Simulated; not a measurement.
Values are calculated unless marked as measured or tabulated.
Dispersion coefficients C6 (hartree bohr^6) between ground-configuration atoms and ions, from the Casimir-Polder integral (3/pi) of alpha_A(iw) alpha_B(iw). Code: a radial shooting solver on a logarithmic mesh with Libxc functionals. Model: scalar-relativistic Kohn-Sham, PBE, spin-polarised, spherical densities, finite nucleus; open shells are filled with parallel spins first (spin-orbit coupling, left out, can overturn this in heavy ions); Fermi nuclear charge, rms radius of each element as measured or else 0.836 A^(1/3) + 0.57 fm. Response by self-consistent Sternheimer equations with the Hartree and adiabatic LDA kernel, the relativistic mass of each level held fixed and spin-orbit coupling left out. For heavy and open-shell atoms this level of theory can miss by tens of per cent.

| C6 | Zn3+ | I+ | O2+ | K | N | P+ | P3+ |
|---|---|---|---|---|---|---|---|
| Zn3+ | 3.665 |  |  |  |  |  |  |
| I+ | 21.91 | 177.4 |  |  |  |  |  |
| O2+ | 2.783 | 19.29 | 2.285 |  |  |  |  |
| K | 47.33 | 522.0 | 47.32 | 3719 |  |  |  |
| N | 8.656 | 70.66 | 7.674 | 209.5 | 28.18 |  |  |
| P+ | 13.11 | 113.3 | 11.92 | 355.2 | 45.20 | 73.32 |  |
| P3+ | 6.308 | 53.10 | 5.658 | 161.8 | 21.16 | 34.19 | 15.98 |

Static polarisabilities (bohr^3): Zn3+ ([Ar] 3d9) 1.605, I+ ([Kr] 4d10 5s2 5p4) 20.49, O2+ ([He] 2s2 2p2) 1.706, K ([Ar] 4s1) 281.9, N ([He] 2s2 2p3) 8.279, P+ ([Ne] 3s2 3p2) 14.30, P3+ ([Ne] 3s2) 6.432. The combination rule 2 Ca Cb / ((alpha_b/alpha_a) Ca + (alpha_a/alpha_b) Cb) gives 486.7 for K-I+, against 522.0 from the integral.

Cost: 7 timed runs behind this took 0.28 to 1.8 s of wall time each (median 0.53 s), on one thread (processor not recorded).
